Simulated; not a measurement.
Correlation energies from several functionals, in hartree. Species: Hg [Hg]; Ag+ [Kr] 4d10; Sn2+ [Kr] 4d10 5s2; Ra2+ [Rn]. Calculated with a radial shooting solver on a logarithmic mesh with Libxc functionals: non-relativistic Kohn-Sham, exchange-only PBE, spin-polarised, spherical densities, point nucleus. Every spin shell is full or empty, so the densities are truly spherical. Functionals are evaluated on that one density, not self-consistently.

functional,Hg,Ag+,Sn2+,Ra2+
PW92,-8.3189,-4.4087,-4.6721,-9.1235
VWN5,-8.3526,-4.4282,-4.6926,-9.1595
PZ,-8.3258,-4.4064,-4.6706,-9.1344
LYP,-4.3425,-2.3435,-2.4747,-4.7177
P86,-5.5071,-2.7755,-2.9424,-6.0600
AM05,-7.8375,-4.1037,-4.3528,-8.6105
OP (B88),-4.2533,-2.2797,-2.4037,-4.6340
TPSS,-4.8977,-2.4554,-2.5981,-5.3905
revTPSS,-4.9408,-2.4847,-2.6285,-5.4341
Tao-Mo,-4.7897,-2.3685,-2.5090,-5.2755

Time and hardware: 4 timed runs behind this needed 0.16 to 0.23 s of wall time each, on one thread (processor not recorded).
